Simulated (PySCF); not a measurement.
Molecule: SMILES O=[N+]([O-])c1cccs1, C4H3NO2S.

Numbering as in the mapped SMILES `[O:1]=[N+:2]([O-:3])[c:4]1[cH:5][cH:6][cH:7][s:8]1`. Hydrogens are named by the atom that carries them.

Geometry PBE0-D3(BJ)/def2-SVP throughout; GIAO in PySCF, gas phase, one conformer, non-relativistic; equivalent atoms averaged; functional PBE0.

(1) How do the absolute shieldings σ depend on the basis set? (a selection of nuclei; ppm; last column core-seconds on 1 thread of an Arm Neoverse V1, shared host)

(2) Which nucleus among those listed moves most, in ppm?

(3) Taking the largest basis, 6-311+G(2d,p) (242 functions), as the yardstick, rank the others by their worst heavy-atom deviation.

Results:

(1) 
```csv
basis set,functions,O1/O3,N2,C4,C7,C6,C5,S8,H(C5),H(C7),core-s
STO-3G,47,-248.7,107.5,98.8,114.9,128.3,131.7,542.8,25.49,25.76,4.1
6-31G,82,-284.0,-97.5,39.6,64.4,77.1,76.2,369.8,24.48,25.14,8
6-31G*,122,-220.0,-85.0,42.1,65.0,74.4,72.2,346.7,24.24,24.87,12
pcSseg-1,158,-282.8,-119.4,22.0,43.8,53.0,51.1,275.7,23.29,23.96,14
"6-311+G(2d,p)",242,-264.3,-116.0,25.3,47.7,57.6,54.9,261.6,23.45,23.98,31
```

(2) S8 (aromatic ring sulfur): from 261.6 ppm with 6-311+G(2d,p) to 542.8 ppm with STO-3G. The smallest spread is 1.80 ppm, at H(C7). Proton shifts span only some 12 ppm, so a few tenths of a ppm matter as much there as several ppm in carbon.

(3) pcSseg-1 18.5 ppm (158 functions), 6-31G* 85.1 ppm (122 functions), 6-31G 108.2 ppm (82 functions), STO-3G 281.2 ppm (47 functions).

A small basis that lands close on one nucleus may do so by chance; judge by the trend and by all nuclei.
